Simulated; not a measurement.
Born–Oppenheimer molecular dynamics of AlH8N3S (13 atoms, charge 0, multiplicity 1). It starts from a rough guess of a transition structure, not a stationary point.

All numbers below come from an electronic-structure code, UKS B3LYP-D4/STO-3G.

| Quantity | Value |
| --- | --- |
| ensemble | NVE (velocity Verlet) |
| time step | 0.5 fs |
| steps asked | 150 |
| starting velocities drawn for | 300 K |
| seed | 679740 |

Frames 5 fs apart, positions in Å, forces in eV/Å.

Velocities at 15.0 fs (Å/ps):

```
Al -2.23 14.92 -8.79
S -2.08 -15.12 5.18
N -5.80 -1.77 0.43
N 7.01 -3.04 -5.72
H 14.44 -3.31 14.67
N 6.71 9.07 2.38
H -17.97 9.08 -1.62
H -12.28 28.96 -2.26
H -8.64 -12.30 19.09
H 15.12 -9.37 -5.01
H -0.30 14.38 -11.02
H -0.61 9.42 43.34
H 26.04 -14.59 54.00
```

```xyz
13
Properties=species:S:1:pos:R:3:forces:R:3 time_fs=15.0 energy_less_start_eV=-1.086 T=1063
Al 0.292 -0.072 0.373 -0.80 1.07 -1.01
S 0.387 2.055 -0.650 -0.81 -1.49 0.50
N 1.839 -0.933 0.310 -0.15 -0.43 0.85
N -0.797 -0.122 1.755 -0.25 0.00 0.29
H -0.416 0.809 -1.653 0.07 -1.75 0.50
N -0.791 -0.386 -1.410 0.68 0.40 -1.39
H -0.863 2.345 -0.151 0.52 0.07 -0.14
H 2.397 -1.307 1.138 -0.82 0.56 -0.98
H 2.505 -0.671 -0.434 0.41 0.02 -0.12
H -1.713 0.399 1.709 0.69 -0.51 0.40
H -0.629 -0.497 2.731 -0.24 0.46 -1.08
H -0.309 -1.149 -2.052 -0.59 1.65 0.91
H -1.828 -0.453 -1.759 1.28 -0.07 1.28
13
Properties=species:S:1:pos:R:3:forces:R:3 time_fs=20.0 energy_less_start_eV=-1.479 T=1336
Al 0.279 0.004 0.327 0.35 -0.56 0.45
S 0.373 1.977 -0.622 0.55 1.14 0.03
N 1.799 -0.941 0.312 -0.15 0.34 -1.43
N -0.761 -0.137 1.721 -0.42 0.13 -0.65
H -0.364 0.648 -1.571 -0.19 1.87 -1.25
N -0.744 -0.331 -1.391 -0.38 -2.25 2.35
H -0.852 2.377 -0.190 0.09 -0.08 0.03
H 2.326 -1.160 1.169 0.05 -0.05 0.62
H 2.541 -0.710 -0.409 -0.58 -0.07 0.50
H -1.662 0.356 1.713 -0.53 0.29 0.01
H -0.612 -0.434 2.684 0.57 -0.39 0.53
H -0.271 -1.088 -1.886 0.55 -0.80 -1.13
H -1.771 -0.530 -1.421 0.09 0.42 -0.08
13
Properties=species:S:1:pos:R:3:forces:R:3 time_fs=25.0 energy_less_start_eV=-1.062 T=1043
Al 0.268 0.075 0.283 0.94 -3.67 1.62
S 0.364 1.909 -0.595 1.51 5.31 -1.62
N 1.754 -0.947 0.302 -0.67 -0.05 0.94
N -0.735 -0.149 1.683 -1.26 0.24 0.69
H -0.375 0.767 -1.707 -0.91 -1.11 0.74
N -0.694 -0.311 -1.341 1.23 -0.88 -0.45
H -0.830 2.404 -0.219 -0.29 -0.03 0.22
H 2.225 -1.016 1.249 -0.28 0.02 -0.53
H 2.527 -0.739 -0.347 0.55 0.32 -0.51
H -1.661 0.339 1.732 0.29 -0.16 0.12
H -0.497 -0.424 2.659 0.22 0.01 -0.48
H -0.200 -1.082 -1.887 -1.09 0.22 0.14
H -1.696 -0.526 -1.132 -0.23 -0.22 -0.89
13
Properties=species:S:1:pos:R:3:forces:R:3 time_fs=30.0 energy_less_start_eV=-0.459 T=620
Al 0.265 0.113 0.255 1.14 -5.12 3.01
S 0.364 1.880 -0.579 0.63 8.44 -2.30
N 1.704 -0.952 0.298 0.91 0.10 0.26
N -0.727 -0.158 1.652 -0.45 -0.18 0.60
H -0.525 0.774 -1.734 0.15 -1.78 1.00
N -0.636 -0.314 -1.293 -2.61 -1.39 -2.17
H -0.847 2.413 -0.201 0.61 -0.30 0.08
H 2.092 -0.862 1.282 0.25 -0.30 -0.43
H 2.547 -0.717 -0.318 -0.70 0.06 0.51
H -1.644 0.310 1.791 0.11 -0.01 0.39
H -0.318 -0.427 2.574 -0.43 0.15 -0.28
H -0.307 -1.096 -1.931 -0.25 0.25 0.17
H -1.649 -0.545 -1.017 0.62 0.10 -0.84
13
Properties=species:S:1:pos:R:3:forces:R:3 time_fs=35.0 energy_less_start_eV=-0.533 T=670
Al 0.272 0.109 0.252 0.55 -2.80 2.37
S 0.372 1.910 -0.581 1.63 6.03 -2.01
N 1.662 -0.957 0.299 0.92 -0.65 0.84
N -0.729 -0.170 1.629 -0.69 -0.29 0.45
H -0.654 0.608 -1.655 0.74 1.65 -1.22
N -0.615 -0.352 -1.273 -2.58 -3.30 -1.34
H -0.791 2.379 -0.144 -0.74 0.36 0.52
H 2.029 -0.788 1.268 0.38 -0.53 0.40
H 2.490 -0.662 -0.251 0.44 0.26 -0.69
H -1.609 0.287 1.919 -0.06 0.25 0.01
H -0.212 -0.418 2.479 -0.01 -0.27 0.72
H -0.427 -1.091 -1.970 0.99 -0.40 -0.70
H -1.591 -0.572 -1.050 -1.54 -0.31 0.64
13
Properties=species:S:1:pos:R:3:forces:R:3 time_fs=40.0 energy_less_start_eV=-0.985 T=992
Al 0.283 0.081 0.268 -0.90 0.16 0.01
S 0.388 1.986 -0.596 -0.89 2.82 -0.44
N 1.643 -0.971 0.312 3.42 -0.68 1.03
N -0.741 -0.187 1.620 -0.60 -0.44 2.88
H -0.619 0.657 -1.739 0.29 -1.95 1.37
N -0.645 -0.439 -1.280 -2.80 0.38 -3.50
H -0.811 2.393 -0.008 1.00 -0.20 -0.45
H 2.048 -0.833 1.305 -0.07 -0.54 -0.87
H 2.452 -0.575 -0.270 -0.43 -0.39 0.27
H -1.565 0.311 2.050 0.49 0.04 -0.73
H -0.149 -0.450 2.467 -0.73 -0.03 -0.61
H -0.383 -1.122 -2.105 -0.41 0.83 1.81
H -1.698 -0.631 -1.025 1.62 0.01 -0.77
13
Properties=species:S:1:pos:R:3:forces:R:3 time_fs=45.0 energy_less_start_eV=-1.276 T=1197
Al 0.287 0.052 0.286 -0.99 1.26 -0.65
S 0.401 2.082 -0.616 0.63 -1.24 -0.24
N 1.671 -0.999 0.336 0.59 -0.67 -0.90
N -0.763 -0.212 1.647 -0.24 -0.45 -0.23
H -0.521 0.437 -1.622 -0.50 2.86 -1.18
N -0.711 -0.519 -1.329 1.64 0.10 2.20
H -0.690 2.394 0.072 -0.88 0.54 0.41
H 2.099 -0.984 1.270 0.73 -0.12 0.91
H 2.385 -0.552 -0.277 0.86 -0.17 -0.14
H -1.486 0.384 2.055 -0.57 0.73 0.08
H -0.188 -0.520 2.432 0.26 -0.53 1.13
H -0.353 -1.131 -2.031 0.81 -2.00 -1.46
H -1.667 -0.713 -1.106 -2.34 -0.33 0.06
13
Properties=species:S:1:pos:R:3:forces:R:3 time_fs=50.0 energy_less_start_eV=-1.050 T=1039
Al 0.283 0.033 0.299 -0.20 0.70 -0.51
S 0.415 2.171 -0.636 -1.34 -2.57 1.06
N 1.718 -1.036 0.352 1.35 0.08 0.33
N -0.790 -0.243 1.684 -0.33 0.33 0.92
H -0.564 0.527 -1.662 -0.66 -1.86 -0.16
N -0.761 -0.595 -1.361 0.60 0.88 -0.17
H -0.666 2.487 0.182 0.64 0.08 -0.70
H 2.247 -1.169 1.296 -1.00 0.46 -1.37
H 2.456 -0.594 -0.275 0.07 -0.47 0.37
H -1.429 0.545 2.034 0.90 -0.93 -0.03
H -0.262 -0.652 2.526 -0.90 0.75 -0.70
H -0.269 -1.351 -2.031 -1.44 2.07 1.44
H -1.842 -0.821 -1.258 2.31 0.47 -0.47
13
Properties=species:S:1:pos:R:3:forces:R:3 time_fs=55.0 energy_less_start_eV=-0.801 T=863
Al 0.277 0.021 0.307 0.95 0.63 -0.03
S 0.422 2.241 -0.649 -0.12 -3.48 0.88
N 1.778 -1.070 0.362 -1.74 1.21 -2.48
N -0.821 -0.270 1.724 0.00 0.34 -2.19
H -0.736 0.303 -1.778 0.66 1.27 -1.37
N -0.797 -0.644 -1.384 0.63 2.30 3.47
H -0.564 2.621 0.183 -0.38 0.33 0.22
H 2.269 -1.281 1.218 0.27 -0.27 2.13
H 2.569 -0.723 -0.226 0.01 0.12 -0.44
H -1.267 0.600 2.037 -0.64 0.78 0.49
H -0.454 -0.690 2.579 0.73 -0.54 0.83
H -0.342 -1.337 -1.919 2.13 -1.98 -2.19
H -1.771 -0.872 -1.464 -2.50 -0.71 0.68
13
Properties=species:S:1:pos:R:3:forces:R:3 time_fs=60.0 energy_less_start_eV=-0.276 T=495
Al 0.279 0.015 0.314 1.32 0.95 -0.15
S 0.426 2.285 -0.656 -0.46 -3.18 1.43
N 1.821 -1.090 0.349 -1.11 0.36 0.91
N -0.854 -0.288 1.743 -0.09 1.44 0.33
H -0.809 0.195 -2.121 0.11 -1.66 2.11
N -0.825 -0.673 -1.375 0.30 0.30 -3.95
H -0.506 2.816 0.199 0.20 -0.23 -0.19
H 2.220 -1.377 1.333 -0.86 0.83 -1.86
H 2.671 -0.841 -0.230 -0.37 0.17 0.37
H -1.162 0.688 2.105 0.11 -1.15 -0.33
H -0.552 -0.760 2.666 0.31 0.39 -1.38
H -0.225 -1.419 -1.994 -1.56 1.48 1.78
H -1.883 -1.004 -1.527 2.11 0.32 0.92
13
Properties=species:S:1:pos:R:3:forces:R:3 time_fs=65.0 energy_less_start_eV=-0.227 T=460
Al 0.292 0.017 0.320 0.68 1.20 -0.65
S 0.427 2.305 -0.652 -0.22 -3.03 1.33
N 1.836 -1.097 0.335 -3.74 1.63 -2.15
N -0.886 -0.286 1.754 0.66 0.18 -2.79
H -0.849 -0.045 -2.165 -0.58 2.77 -1.69
N -0.843 -0.694 -1.405 1.54 0.83 3.03
H -0.428 2.965 0.193 0.15 -0.50 -0.05
H 2.067 -1.363 1.273 0.90 -0.61 2.00
H 2.712 -0.911 -0.183 0.23 0.41 0.00
H -1.081 0.643 2.150 -0.49 1.01 0.64
H -0.542 -0.813 2.570 0.74 -0.57 0.54
H -0.267 -1.383 -1.839 1.98 -2.78 -0.71
H -1.761 -1.126 -1.393 -1.86 -0.55 0.50
13
Properties=species:S:1:pos:R:3:forces:R:3 time_fs=70.0 energy_less_start_eV=-0.232 T=464
Al 0.311 0.031 0.320 -0.31 2.39 -1.16
S 0.428 2.302 -0.639 0.48 -3.30 0.52
N 1.799 -1.085 0.307 -0.81 -0.10 1.51
N -0.907 -0.276 1.732 1.14 0.42 -0.21
H -0.995 0.001 -2.301 0.44 -2.51 2.47
N -0.836 -0.714 -1.414 0.94 -1.10 -0.15
H -0.336 3.020 0.198 -0.43 -0.16 0.62
H 2.025 -1.382 1.337 -0.26 0.44 -1.73
H 2.758 -0.889 -0.108 -0.87 0.42 0.18
H -1.063 0.660 2.268 0.32 -1.17 -0.50
H -0.417 -0.901 2.476 -0.46 0.87 -0.65
H -0.171 -1.586 -1.685 -1.49 2.34 -0.23
H -1.772 -1.245 -1.167 1.31 1.46 -0.65
```

Of the whole run (75 fs, mean temperature of the second half 858 K): The conserved energy stayed within 0.6 meV per atom of its start (net change 0.16 meV per atom), so the integration is sound. The system heated up, since it started high on the potential surface and ran downhill. A run of 0.075 ps of so small a system gives no equilibrium averages. The orbitals stay closed-shell, which can raise the energy where a bond breaks towards radicals; this wasn't checked here. Limits of this set-up: minimal basis.

Run time: 9 min on 1 thread of Arm Neoverse V2, on a shared host, peak memory 0.15 GiB.
